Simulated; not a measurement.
Ideal-gas functions of `CO[SiH]([O])F` radical at 500 K and 1 bar, from a frequency run at PBE0-D4/def2-TZVP.

Molar mass 95.12 g/mol, point group C1 (symmetry number 1), electronic degeneracy 2, moments of inertia 75.012, 159.603, 213.041 u Å². Harmonic wavenumbers (cm⁻¹, unscaled): 55, 77, 157, 231, 303, 394, 707, 751, 798, 901, 967, 1166, 1184, 1226, 1485, 1497, 1502, 2248, 3042, 3115, 3137.

Use S(trans) = R[1.5 ln M + 2.5 ln T − 1.1517]; rotational temperatures θ = 24.2544 K / I; S(rot) = R[ln(√π/σ · √(T³/θAθBθC)) + 1.5]; for each mode x = 1.438777 ν̃/T, S = R[x/(eˣ − 1) − ln(1 − e⁻ˣ)] and H = RT x/(eˣ − 1); 1 cm⁻¹ = 0.0119627 kJ/mol; R = 8.31446 J/(mol·K).

Question: By hand: the entropy, in J/(mol·K).

Answer: Translation 176.4. Rotation: θ = 0.3233, 0.152, 0.1138 K, giving 116.3. Vibration, mode by mode: 23.65, 20.86, 14.99, 11.86, 9.71, 7.70, 3.71, 3.36, 3.02, 2.39, 2.06, 1.30, 1.25, 1.14, 0.62, 0.60, 0.59, 0.10, 0.01, 0.01, 0.01, in all 108.9. Electronic 5.8. Sum 407.4 J/(mol·K).

Question: By hand: H − E and G − E in kJ/mol, counted from the electronic energy.

Answer: Zero-point energy ½ × 24943 × 0.0119627 = 149.2; thermal vibration 26.0; translation, rotation and pV give 4 RT = 16.6. H − E = 191.8 kJ/mol, and G − E = 191.8 − 500 × 407.4/1000 = -11.9 kJ/mol.

Vibration gives 27 % of the entropy, 44.5 J/(mol·K) of it from the modes under 150 cm⁻¹: soft modes count most, and the harmonic formula is weakest for them. The sum counts one conformer and one mirror image; others add a mixing term.

Wall times of runs on this molecule (9 atoms): PBE0-D4/def2-TZVP relaxation, 68 s; PBE0-D4/def2-TZVP vibrational analysis, 91 s. They ran on 4 threads of Intel Xeon Platinum 8488C. The hosts were shared with other jobs. The program was a development build.
